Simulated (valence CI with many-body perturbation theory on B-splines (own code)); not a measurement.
**Sg⁷⁵⁺: E2, M1 decay**

Method: relativistic CI+MBPT: three valence electrons over a frozen Dirac-Fock core [Ar] 3d10, radial functions for each j: 11 s, 11 p, 10 d, 8 f, 5 g, 2 h, with the one-electron correlation potential Σ1, the two-electron term Σ2, the three-electron term Σ3, Breit, model QED; selected CI, second order for the rest, scaled by the run's own slope (own B-spline code, finite nucleus).

The last digits are not significant, and no measured levels were compared; by estimate large intervals hold to a few tenths of a per cent, small ones and those within an open d or f shell to about a per cent.

Lines 1 to 10 of 10 in falling wavelength, among levels below 2736.2 eV, chosen from the decays that carry over 1 % of a level's rate. Wavelengths and rates use the calculated energies. Electric multipoles are in the length gauge with retardation, E1 and E2 with the static RPA response of the core. M1 uses the relativistic operator with retardation. Weak lines are less certain than strong ones. Lines between different terms over intervals too small for the method are left out, as are lines whose strength nearly cancels. The highest levels of a list are the least certain.

Levels are named by their leading jj configuration (3d3/2^4 stands for four electrons in 3d with j = 3/2), which in mixed levels can hold well under half, so a name can repeat and another be missing. Letters in brackets count levels of one name in rising energy.

```json
{"λ vac (Å)": "18.81", "Upper": "(4s 4p3/2 4d5/2) J=9/2", "Lower": "(4s 4p1/2 4d5/2) J=5/2 [b]", "Type": "E2", "A (s⁻¹)": "2.47e+07", "Branch %": "1.0"}
{"λ vac (Å)": "18.54", "Upper": "(4s 4p3/2 4d5/2) J=9/2", "Lower": "(4s 4p1/2 4d5/2) J=7/2", "Type": "M1", "A (s⁻¹)": "1.36e+09", "Branch %": "57.2"}
{"λ vac (Å)": "18.54", "Upper": "(4s 4p3/2 4d5/2) J=9/2", "Lower": "(4s 4p1/2 4d5/2) J=7/2", "Type": "E2", "A (s⁻¹)": "1.39e+08", "Branch %": "5.8"}
{"λ vac (Å)": "18.22", "Upper": "(4s 4p3/2 4d5/2) J=9/2", "Lower": "(4s 4p1/2 4d5/2) J=5/2 [a]", "Type": "E2", "A (s⁻¹)": "2.69e+08", "Branch %": "11.3"}
{"λ vac (Å)": "17.77", "Upper": "(4s^2 4p3/2) J=3/2", "Lower": "(4s^2 4p1/2) J=1/2", "Type": "M1", "A (s⁻¹)": "1.40e+09", "Branch %": "32.0"}
{"λ vac (Å)": "17.77", "Upper": "(4s^2 4p3/2) J=3/2", "Lower": "(4s^2 4p1/2) J=1/2", "Type": "E2", "A (s⁻¹)": "4.79e+08", "Branch %": "10.9"}
{"λ vac (Å)": "10.83", "Upper": "(4p1/2 4d3/2 4f5/2) J=9/2", "Lower": "(4s 4p1/2 4f5/2) J=5/2 [a]", "Type": "E2", "A (s⁻¹)": "3.26e+09", "Branch %": "1.6"}
{"λ vac (Å)": "10.78", "Upper": "(4s 4p1/2 4d3/2) J=5/2", "Lower": "(4s^2 4p1/2) J=1/2", "Type": "E2", "A (s⁻¹)": "4.25e+09", "Branch %": "3.5"}
{"λ vac (Å)": "10.67", "Upper": "(4p1/2^2 4d3/2) J=3/2", "Lower": "(4s 4p1/2^2) J=1/2", "Type": "E2", "A (s⁻¹)": "7.02e+09", "Branch %": "1.9"}
{"λ vac (Å)": "8.888", "Upper": "(4s^2 4f5/2) J=5/2", "Lower": "(4s^2 4p1/2) J=1/2", "Type": "E2", "A (s⁻¹)": "1.21e+10", "Branch %": "1.1"}
```

The calculation behind this took 2.1 min of wall time on one thread of Intel Xeon Platinum 8259CL (Skylake/Cascade Lake). The host was shared with other jobs, which can slow a run.
